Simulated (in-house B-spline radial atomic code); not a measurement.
Settings and results of a run for Db²⁺ (with a hole in an inner shell). Computed with a B-spline radial code for spherical atoms: Dirac-Kohn-Sham PBE0, spherical fractional occupations, Fermi nucleus of rms radius 5.95995 fm.

In the input, a minus or plus after the letter marks the j = l - 1/2 or j = l + 1/2 subshell.

Command:
```bash
python run_scf.py task.json out
```
Settings (nuclear radius in fm, mass in u):
```
Z                105
configuration    1s2 2s2 2p6 3s2 3p-1 3p+4 3d10 4s2 4p6 4d10 4f14 5s2 5p6 5d-3 5d+6 5f14 6s2 6p6 6d3 7s2
hamiltonian      dirac
method           pbe0
spin_polarised   False
nucleus          fermi
rms_radius       5.95995
atomic_mass      268.12567
speed_of_light   137.035999084
```

Output (hartree, bohr):
```
 radial grid: 80 intervals, B-splines of order 8, outer radius 60 bohr

 iter        energy (Eh)    residual
    1      -39409.044363    3.14e+00
    2      -39411.688709    2.26e-01
    3      -39413.325933    1.06e-01
    4      -39413.358049    3.73e-02
    5      -39413.360581    7.31e-03
    6      -39413.360990    2.19e-03
    7      -39413.361111    9.98e-04
    8      -39413.361143    1.06e-05
    9      -39413.361143    1.79e-06
   10      -39413.361143    4.35e-07

 total energy                    -39413.36114
 kinetic                           52566.7215
 electron-nucleus                -105540.3587
 Hartree                           14163.3383
 exact exchange                     -145.2439
 exchange-correlation               -457.8183

 first-order corrections (not in the total)
   Gaunt                            67.5155
   retardation                      -6.9796
   frequency dependence             -1.9273
   self-energy                      62.0161
   Uehling                         -19.4445
   Wichmann-Kroll                    1.1756
   recoil                            0.0428

 orbital      occ     eigenvalue          <r>       <r^2>       <1/r>     <1/r^3>     <1/r^2>       r_max    small
 1s1/2      2.000     -5937.9169    0.0110604   0.0001758     159.145           -       78256     0.00622  1.75e-01
 2s1/2      2.000     -1177.3653    0.0454375  0.00252416     41.7063           -     14301.7     0.03908  4.25e-02
 2p1/2      2.000     -1143.0591    0.0359081  0.00167216     41.9081           -     4921.25     0.02654  4.29e-02
 2p3/2      4.000      -864.3146    0.0480537   0.0028195     26.6321     57872.1     980.167     0.03732  3.39e-02
 3s1/2      2.000      -313.2951     0.119128   0.0164244      14.903           -     3483.13      0.1113  1.49e-02
 3p1/2      1.000      -296.3507     0.110823   0.0144961     14.8579           -     1262.49       0.102  1.49e-02
 3p3/2      4.000      -230.2954     0.132288   0.0203942     10.7945     15362.5     256.293      0.1229  1.23e-02
 3d3/2      4.000      -205.1221     0.113101    0.015018     10.6925     2772.21     145.149     0.09336  1.22e-02
 3d5/2      6.000      -192.9037     0.119152   0.0165402     10.0037     1949.76     123.081     0.09866  1.16e-02
 4s1/2      2.000       -87.9352     0.255402   0.0738503     6.40261           -     1003.75      0.2458  5.73e-03
 4p1/2      2.000       -80.1670     0.251414   0.0721869     6.31205           -     363.241      0.2404  5.65e-03
 4p3/2      4.000       -61.4125      0.29112   0.0963338     4.92163     4406.35     75.3477       0.279  4.63e-03
 4d3/2      4.000       -49.2792     0.282987    0.092245     4.75642     771.158     41.5242      0.2648  4.41e-03
 4d5/2      6.000       -46.0338     0.293999   0.0993307     4.51097     524.715     35.3289      0.2751  4.18e-03
 4f5/2      6.000       -30.0521     0.273307   0.0863908      4.3005     141.446     22.1929      0.2262  3.86e-03
 4f7/2      8.000       -29.1159     0.278474   0.0895399     4.20853     129.753     21.1411      0.2305  3.76e-03
 5s1/2      2.000       -22.3023     0.511595    0.292858     2.93749           -     289.412      0.4937  2.07e-03
 5p1/2      2.000       -18.9135     0.522955    0.307395     2.83302           -     101.397      0.5005  1.97e-03
 5p3/2      4.000       -13.8082     0.603363    0.408655     2.29634     1190.61     21.2344      0.5747  1.57e-03
 5d3/2      3.000        -8.7671     0.647043    0.474874     2.08824     183.722     10.6977      0.5995  1.34e-03
 5d5/2      6.000        -8.0864     0.672271    0.512403     1.98981     122.638      9.0877      0.6214  1.26e-03
 5f5/2      6.000        -2.3263     0.825535    0.800674     1.58099     22.1204     4.22024      0.6894  8.38e-04
 5f7/2      8.000        -2.2004     0.844226    0.838066     1.54306     19.9123      3.9841      0.7024  8.06e-04
 6s1/2      2.000        -4.3155       1.0825     1.30705     1.26942           -     65.0298       1.005  5.61e-04
 6p1/2      2.000        -3.1721      1.17264     1.54117      1.1578           -     20.3554       1.068  4.77e-04
 6p3/2      4.000        -2.2118      1.40419     2.21135    0.927026     205.448      3.9656        1.26  3.33e-04
 6d3/2      1.200        -0.8689      1.89919      4.1366    0.674337     18.3281     1.29357       1.576  1.76e-04
 6d5/2      1.800        -0.8013        2.007     4.61827    0.633728     11.4707     1.05958       1.661  1.56e-04
 7s1/2      2.000        -0.8808      2.60504     7.55825    0.489352           -      9.7591       2.348  9.81e-05
```

Time taken, with all properties: 3.5 s on 1 thread of Arm Neoverse N1 (shared host).

For the Dirac Hamiltonian the kinetic term is c α·p + (β - 1)c².

Caution: exact exchange at fractional occupations of open shells leaves self-interaction of up to several eV.
